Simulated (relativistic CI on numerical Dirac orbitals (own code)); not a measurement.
# Hyperfine structure of Th¹¹⁺, mass number 229

Computed by Dirac-Coulomb-Breit CI, separate exchange-only KLI orbitals for each configuration, model QED (radiative potential, 1s self-energy scaled to tabulated hydrogen-like ionisation energies), unscaled Slater integrals (own radial code, finite nucleus).

CI space (outside the closed core [Xe] 4f14): 5d10.6s, 5d10.6p, 5d10.6d, 5d10.5f, 5d9.6s2, 5d9.6s.5f, 5d10.6f, 5d10.6g, 5d10.7s, 5d9.6s.6p, 5d10.7p, 5d9.6s.5g. Double excitations out of closed p, d and f shells are left out; levels of such configurations are missing from the list, as are those of other unlisted configurations, and high levels can miss mixing partners.

Nuclear spin I = 5/2, μ = 0.46 μN, Q = 3.11 b (tables of Stone and Pyykkö). The electronic factors are computed for point nuclear moments, without core polarisation or the Bohr-Weisskopf and QED corrections.

```tsv
Level	E (cm⁻¹)	A (MHz)	B (MHz)
5d10.6s 2S_1/2	0	46260	
5d10.6p 2P°_1/2	158540	13680	
5d10.6p 2P°_3/2	254033	1117	37200
5d10.5f 2F°_5/2	294768	179.4	2970
5d10.5f 2F°_7/2	300610	92.97	3260
5d9.6s2 2D_5/2	479387	583.8	-20700
5d10.6d 2D_3/2	493245	430.8	4880
5d10.6d 2D_5/2	509796	170.4	4970
```

Levels with J = 0, under 50 % of one LS term, or S terms without an open s electron are left out. Small factors come from cancelling terms and can be off by tens of per cent or more.

At this charge transitions that keep the count of f electrons are usually good to a few per cent. Levels and lines within the n = 5 or 6 shells can be off by up to 10 % or somewhat more, and those that change n by about 2 %, since core polarisation is missing. Levels that differ in their count of f electrons can be misplaced by several ten thousand cm⁻¹, since the correlation energy of f electrons is missing or only estimated; rates across such gaps can be off by orders of magnitude.

(1) Give the hyperfine levels of 5d10.6s 2S_1/2 relative to its centre of gravity.

Answers

(1) With K = F(F + 1) − I(I + 1) − J(J + 1), E = AK/2: F = 2: -80960, F = 3: 57830 MHz.

LS names give the leading component of a level, which can be under half, so a name can repeat, a term be missing and a line seem to break the LS rules.

Time and hardware: the run behind this took 1.2 s of wall time on one thread of Arm Neoverse V1. The host was shared with other jobs, which can slow a run.
